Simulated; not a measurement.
Problem. Isoelectronic series with 16 electrons, each ion in its NIST ground configuration. All-electron calculation, scalar-relativistic Kohn-Sham, SCAN, spin-polarised, spherical densities, finite nucleus; open shells are filled with parallel spins first (spin-orbit coupling, left out, can overturn this in heavy ions); meta-GGA in the generalised Kohn-Sham scheme; Fermi nuclear charge, rms radius of each element as measured or else 0.836 A^(1/3) + 0.57 fm. Program: a radial shooting solver on a logarithmic mesh with Libxc functionals. Total energies (hartree) and orbital eigenvalues (hartree):

| ion | configuration | E (hartree) | 3p down | 3p up |
|---|---|---|---|---|
| Re59+ | [Ne] 3s2 3p4 | -12884.3534 | -228.5561 | -229.6109 |
| Pt62+ | [Ne] 3s2 3p4 | -14072.0851 | -251.6867 | -252.7930 |
| Tl65+ | [Ne] 3s2 3p4 | -15326.0262 | -276.0438 | -277.2020 |
| Po68+ | [Ne] 3s2 3p4 | -16649.0425 | -301.6493 | -302.8600 |
| Fr71+ | [Ne] 3s2 3p4 | -18044.3608 | -328.5266 | -329.7905 |
| Th74+ | [Ne] 3s2 3p4 | -19515.8907 | -356.7004 | -358.0182 |
| Np77+ | [Ne] 3s2 3p4 | -21068.3526 | -386.1964 | -387.5689 |
| Cm80+ | [Ne] 3s2 3p4 | -22705.5469 | -417.0428 | -418.4710 |
| Es83+ | [Ne] 3s2 3p4 | -24433.6231 | -449.2684 | -450.7534 |
| Db89+ | [Ne] 3s2 3p4 | -28187.3962 | -517.9831 | -519.5856 |
| Hs92+ | [Ne] 3s2 3p4 | -30229.6436 | -554.5386 | -556.2022 |

Estimate the row of No86+ ([Ne] 3s2 3p4).

Solution. E (hartree) -26258.5406; 3p down -482.9043; 3p up -484.4473.

Cost: 12 timed runs behind this took 0.1 to 0.12 s of wall time each (median 0.11 s), on one thread (processor not recorded).
